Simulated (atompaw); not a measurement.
# PBE PAW (atompaw) dataset for Te (Z = 52), scalar-relativistic all-electron reference.

Input for atompaw 4.2.0.5:

```
Te 52
GGA-PBE scalarrelativistic loggrid 1500 logderivrange -6 5 276
5 5 4 0 0 0
5 1 2
0 0 0
c
c
c
c
v
c
c
c
v
c
v
2
2.20 1.65 1.80 2.05
y
-1.1
n
y
0.65
n
y
-2.25
n
custom rrkj gramschmidtortho sinc
3 0 troulliermartins
1.55
2.20
2.20
2.20
1.15
1.15
PWSCFOUT
UPFDX 0.0125d0 UPFXMIN -7.d0 UPFZMESH 52.d0
END
```

Command:

```bash
atompaw < Te.input > Te.log
```

Resulting log (summary file):

```
[... start of the log left out ...]
   Valence                  :     -509.92596508708351

 PAW parameters:
       lmax =            2
         rc =    2.2188335014053435
        irc =         1089
   rc_shape =    1.6638130102330786
    rc_vloc =    1.8154728700620852
    rc_core =    2.0512972705125461
   Vloc: Norm-conserving Troullier-Martins with l= 3;e=   0.0000E+00
   Projector type: RRKJ pseudization + Gram-Schmidt ortho.
   Sinc^2 compensation charge shape zeroed at   1.6638E+00

 Number of basis functions     6
 No.   n  nodes  l      Energy         Cp coeff         Occ
  1    5    4    0   -0.2404508E+01  0.1000000E+01  0.2000000E+01
  2  999    5    0   -0.1100000E+01  0.3071755E+00  0.0000000E+00
  3    5    3    1   -0.1639342E+01  0.1000000E+01  0.2000000E+01
  4  999    4    1    0.6500000E+00  0.1892688E-01  0.0000000E+00
  5    4    1    2   -0.4482497E+01  0.1000000E+01  0.1000000E+02
  6  999    2    2   -0.2250000E+01 -0.8067707E-01  0.0000000E+00

 Eigenvalues of overlap operator (in the basis of projectors):
    1       -8.82603921E-03
    2        5.99692990E-03
    3        1.44497620E+00
    4        1.98453330E+00
    5        6.24398080E+00
    6        2.76751729E+01

The overlap operator has at least one negative eigenvalue!
It might be not positive definite...
Program is stopping.
This probably means that your projectors are too similar
or that your PAW basis is incomplete.
Advice: try to change your input parameters (f.i. : reference energies).
```

The run stopped because the overlap operator built from these waves and projectors is not positive definite.

The run took about 2.4 s on one core of a shared server CPU.
